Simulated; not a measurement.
CH6AlClOSi (`[CH3][Al]([Cl])[O][SiH3]`), relaxed with RKS PBE0-D4/def2-TZVP from a PBE-D4/def2-SVP geometry. The force threshold is 0.005 eV/Å; the program also tests the step.

The species carries charge 0 and has multiplicity 1.

Start:

```xyz
11

C     0.219   -1.949   -1.396
Al    0.774   -0.257   -0.618
Cl    2.634    0.628   -1.116
O    -0.207    0.572    0.507
Si   -0.796    1.714    1.565
H    -0.885   -2.020   -1.468
H     0.656   -2.099   -2.404
H     0.566   -2.789   -0.757
H    -2.288    1.557    1.690
H    -0.498    3.106    1.073
H    -0.175    1.535    2.925
```

(1) How much energy does the relaxation release, and in how many steps? (Best estimate.)

(2) Which bonds change most? (Best estimate.)

(3) Give the relaxed structure. (An estimate is asked.)

Results:

(1) The calculation gave: 0.07 eV, in 39 steps, 4 of them rejected.

(2) Computed: O4–Si5 from 1.664 to 1.628 Å; Al2–O4 from 1.708 to 1.678 Å; Al2–Cl3 from 2.119 to 2.098 Å; Si5–H10 from 1.506 to 1.487 Å.

(3) Computed: 
```xyz
11

C     0.241   -1.964   -1.343
Al    0.725   -0.262   -0.575
Cl    2.546    0.658   -1.068
O    -0.268    0.553    0.504
Si   -0.797    1.716    1.512
H    -0.725   -2.314   -0.974
H     0.189   -1.893   -2.433
H     0.995   -2.721   -1.112
H    -2.272    1.850    1.382
H    -0.166    3.024    1.191
H    -0.468    1.354    2.917
```

Wall-clock times of runs on this molecule (11 atoms): PBE0-D4/def2-SVP single point, 1.4 s; PBE0-D4/def2-TZVP relaxation, 2.9 min; PBE0-D4/def2-TZVP vibrational analysis, 3.7 min. They ran on 4 threads (processor not recorded). The program was a development build.
